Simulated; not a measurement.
Reaction (ligand exchange at a Ge–Cl bond): `C[O][GeH]([OH])[Cl]` + H–F → `C[O][GeH]([OH])[F]` + HCl

Isolated molecules relaxed with PBE0-D4/def2-TZVP; ΔE leaves out vibrations. CBS: MP2 limit from def2 TZ/QZ plus the TZ coupled-cluster correction, frozen cores. This one scheme is used for every species. DFT in def2-TZVPP. B3LYP here is the variant with VWN-RPA as its local correlation; programs differ in this. For Ge outer-core shells are correlated without core-valence functions, which leaves a few kJ/mol of doubt a bond. Scalar relativity is left out up to krypton. Each species was taken in one conformer, which may not be the lowest.

| level | ΔE (kJ/mol) | difference from CCSD(T)/CBS |
| --- | --- | --- |
| PBE-D4 | 8.9 | 1.0 |
| r2SCAN-D4 | 3.5 | -4.4 |
| B3LYP-D4 | 3.9 | -4.0 |
| ωB97X-V | 0.3 | -7.6 |
| ωB97M-V | 3.2 | -4.7 |
| B2PLYP | 0.5 | -7.4 |
| HF/def2-TZVPP | -4.5 | -12.4 |
| MP2/def2-TZVPP | 8.8 | 0.9 |
| SCS-MP2/def2-TZVPP | 2.4 | -5.5 |
| CCSD/def2-TZVPP | 1.7 | -6.2 |
| CCSD(T)/def2-TZVPP | 3.5 | -4.4 |
| HF/def2-QZVPP | -6.4 | -14.3 |
| SCS-MP2/def2-QZVPP | 4.2 | -3.7 |
| HF/CBS(def2) | -6.6 | -14.5 |
| MP2/CBS(def2) | 13.2 | 5.3 |
| CCSD/CBS(def2) | 6.1 | -1.8 |
| CCSD(T)/CBS | 7.9 | 0 |

Largest T1 diagnostic among the species: 0.012.

In def2-TZVPP, CCSD(T) changes the Hartree–Fock value by +8.1 kJ/mol (the triples alone add +1.8 kJ/mol) and MP2 changes it by +13.3 kJ/mol. The D4 term adds +5.8 kJ/mol with B3LYP and +3.2 kJ/mol with PBE0; it sums over pairs of atoms, weighted by their polarisabilities, and B3LYP, whose exchange is more repulsive, gets the larger term.

CCSD(T)/CBS has its own doubt, a few kJ/mol and more with outer-core shells, so smaller differences from it don't rank the levels.

Wall-clock times of runs on species here (2 to 10 atoms): B97M-V/def2-TZVPP single point (3 runs), 0.45 to 7 s each on 2 to 4 threads; PBE0-D4/def2-TZVP relaxation (4 runs), 0.65 to 48 s each on 2 to 4 threads, plus one NVIDIA H100 GPU for one of the runs. They ran on AMD EPYC 7R13 or Intel Xeon Platinum 8259CL (where recorded). Some hosts and some GPUs were shared, so the times are rough. The program was a development build.
